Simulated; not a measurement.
Abstraction of H: SnH3(SeH) + C2H3Sn → SnH2(SeH) + C2H4Sn

Species: SnH3(SeH), singlet; C2H3Sn `C#[C][SnH2]`, doublet; SnH2(SeH), doublet; C2H4Sn `C#[C][SnH3]`, singlet. A radical takes H: the energy is the difference in strength between two Sn–H bonds in different surroundings.

Shapes, held fixed at every level: PBE0-D4/def2-TZVP. Flexible molecules stand in one conformer, not always the lowest. Programs: an electronic-structure code. The zero-point and thermal change to 298 K, harmonic and unscaled (PBE0-D4/def2-TZVP), is +0.2 kJ/mol.

| level | kind | ΔH(298 K) (kJ/mol) | less CCSD(T)/def2-TZVPP | core time (sum over the molecules) |
| --- | --- | --- | --- | --- |
| HF/def2-SVP | Hartree–Fock | -7.0 | +4.8 | – |
| r2SCAN-D4/def2-TZVPP | meta-GGA | -14.0 | -2.2 | 31 s |
| B3LYP-D4/def2-TZVPP | global hybrid | -16.2 | -4.4 | 23 s |
| BHLYP-D4/def2-TZVPP | global hybrid | -13.1 | -1.3 | 18 s |
| wB97M-V/def2-TZVPP | range-separated hybrid | -12.3 | -0.5 | 64 s |
| wB97X-V/def2-TZVPP | range-separated hybrid | -12.1 | -0.3 | 49 s |
| CCSD(T)/def2-TZVPP | coupled cluster or CI | -11.8 | 0.0 | 6.4 min |

The highest level, CCSD(T)/def2-TZVPP, gives ΔH(298 K) = -11.8 kJ/mol; the levels span -16.2 to -7.0. The column of differences is taken from that level and isn't an error. No measured value is set beside it here. Open shells run unrestricted. For atoms past krypton def2 sets carry core potentials with scalar relativity. Relativity is left out for Se. Outer-core shells of Se, Sn are correlated, in sets that cover them unevenly. Core time is wall time times threads, on shared x86 and Arm servers, and rough.

Cost: 32 timed runs behind this (inputs of 5 to 7 atoms) took 1.4 s to 2.2 min of wall time each (median 4.7 s), on 2 threads (processor not recorded), plus one NVIDIA H100 GPU for one of the runs. For example: BHLYP-D4/def2-TZVPP single point (4 runs), 1.4 to 3.7 s each on 2 threads; PBE0-D4/def2-TZVP vibrational analysis (4 runs), 37 to 84 s each on 2 threads. The times give a sense of scale, and aren't a controlled comparison. Some GPUs were shared with other jobs. The program was a development build.
